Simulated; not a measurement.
Results of a calculation; reference values are marked as such.
Q: Code: a radial shooting solver on a logarithmic mesh with Libxc functionals. Model: scalar-relativistic Kohn-Sham, LB94 model potential, spin-polarised, spherical densities, finite nucleus; open shells are filled with parallel spins first (spin-orbit coupling, left out, can overturn this in heavy ions); Fermi nuclear charge, rms radius of each element as measured or else 0.836 A^(1/3) + 0.57 fm. Response by self-consistent Sternheimer equations with the Hartree and adiabatic LDA kernel, the relativistic mass of each level held fixed and spin-orbit coupling left out. For heavy and open-shell atoms this level of theory can miss by tens of per cent. Rank Os, No, Ta3+, Fr3+, S+, I2+, No2+, N+, Ta+ (NIST ground configurations) by static dipole polarisability, largest first.

A: No 72.83, Os 42.37, Ta+ 34.33, I2+ 13.50, S+ 11.17, Fr3+ 10.70, No2+ 8.161, Ta3+ 6.787, N+ 3.827 bohr^3.

Cost: 9 timed runs behind this took 0.48 to 4.4 s of wall time each (median 3.3 s), on one thread (processor not recorded).
